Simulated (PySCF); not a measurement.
The PySCF input:
```python
from pyscf import gto, scf, dft

mol = gto.Mole()
mol.atom = '''
    Ge   -0.01929445   -0.00138719    0.27034132
    Cl   -0.21577045    2.04019173   -0.21134258
    Cl    1.89128543   -0.81909955   -0.07563228
    Cl   -1.63154486   -1.21793090   -0.32910572
    H    -0.13006941   -0.00935147    1.82244780
'''
mol.basis = 'sto-3g'
mol.charge = 1
mol.spin = 1
mol.verbose = 4
mol.build()

mf = dft.UKS(mol)
mf.xc = 'b3lyp'
mf = mf.density_fit(auxbasis='def2-universal-jkfit')
mf.kernel()
```

Task: Estimate the total energy that DF-B3LYP/STO-3G (PySCF) returns for this input.

Result: -3418.965671 Ha

Task: What is the computed HOMO energy (DF-B3LYP/STO-3G)?

Result: -14.13 eV

Task: Give the Mulliken (on the basis functions themselves) charges in atom order at the level DF-B3LYP/STO-3G.

Result: Ge1 0.89, Cl2 0.00, Cl3 0.00, Cl4 0.00, H5 0.11

Task: Give the <S^2> at the level DF-B3LYP/STO-3G.

Result: 0.753

Task: Estimate the nuclear repulsion energy that DF-B3LYP/STO-3G returns for this input.

Result: 559.2203 Eh

These values belong to the state on which the SCF converged, which isn't shown to be the lowest.
